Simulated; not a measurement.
`O=CCC(F)(F)F` + `CC=O` → `CC(=O)CC=O` + `FC(F)F` at 298.15 K and 1 bar (formal exchange of groups at a C–C bond).

Program: an electronic-structure code. Geometries: PBE0-D4/def2-TZVP. ΔE: electronic, gas phase. CCSD(T)/CBS adds triple-zeta CCSD(T) − MP2 to the extrapolated MP2 energy (def2 sets, frozen cores). This one scheme is used for every species. One conformer a species, not always the lowest.

```csv
species,CCSD(T)/CBS energy (Eh),H − E (kJ/mol),S (J/(mol·K))
`O=CCC(F)(F)F`,-490.50329,182.6,349.0
`CC=O`,-153.66816,158.5,262.1
`CC(=O)CC=O`,-306.14617,266.9,351.4
`FC(F)F`,-338.02896,78.4,259.5
```

H − E and S are ideal-gas, rigid-rotor, harmonic terms from PBE0-D4/def2-TZVP, for one conformer and one mirror image of each species. 1 Eh = 2625.50 kJ/mol, R = 8.31446 J/(mol·K).

By hand: ΔE, ΔH, ΔS and ΔG.

ΔE = (-306.14617) + (-338.02896) − (-490.50329) − (-153.66816) = -0.00368 Eh = -9.7 kJ/mol. Δ(H − E) = 266.9 + 78.4 − 182.6 − 158.5 = 4.2, so ΔH = -5.5 kJ/mol. ΔS = 351.4 + 259.5 − 349.0 − 262.1 = -0.2 J/(mol·K). ΔG = -5.5 − 298.15 × (-0.2)/1000 = -5.4 kJ/mol.

By hand: the equilibrium constant, and the temperature at which ΔG would vanish if ΔH and ΔS stayed fixed.

log₁₀ K = −ΔG/(RT ln 10) = 0.9. ΔG = 0 at ΔH/ΔS = 27500 K, far beyond where these terms or the molecules hold.

The number of gas molecules stays the same, so ΔS is small and ΔH decides. The sign of ΔG lies within the doubt. A doubt of 5 kJ/mol in ΔE shifts log₁₀ K by 0.9 here. Other conformers and mirror images would add mixing entropy, several J/(mol·K) or more a flexible species. Modes under 60 cm⁻¹, often nearly free rotors, make the harmonic entropy too high. These are equilibria of isolated gas molecules and say nothing of rates. Largest T1 diagnostic: 0.015 (customary marks: 0.02 for closed shells, 0.045 for open ones).

Wall times of runs on species here (5 to 12 atoms): PBE0-D4/def2-TZVP relaxation (4 runs), 3.8 to 45 s each; PBE0-D4/def2-TZVP vibrational analysis (4 runs), 11 s to 2.5 min each. They ran on 4 threads of various Arm Neoverse and Intel Xeon processors. The hosts were shared with other jobs. The program was a development build.
